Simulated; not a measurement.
Results of a calculation; reference values are marked as such.
All-electron atom: Db VII in [Rn] 5f13. Level of theory: non-relativistic Kohn-Sham, PBE, spin-polarised, spherical densities, point nucleus; open shells are filled with parallel spins first (spin-orbit coupling, left out, can overturn this in heavy ions); relativity is left out, which matters for an element this heavy (a radial shooting solver on a logarithmic mesh with Libxc functionals).

X-ray form factor f0, the Fourier transform of the density (f0(0) = 99):

sin(theta)/lambda (1/angstrom),f0 (electrons)
0.05,98.276
0.1,96.190
0.15,92.976
0.2,88.960
0.25,84.489
0.3,79.874
0.4,71.059
0.5,63.428
0.6,57.041
0.8,47.153
1,40.068
1.25,33.771
1.5,28.874
2,20.869

Cost: the calculation behind this took 0.24 s of wall time on one thread (processor not recorded).
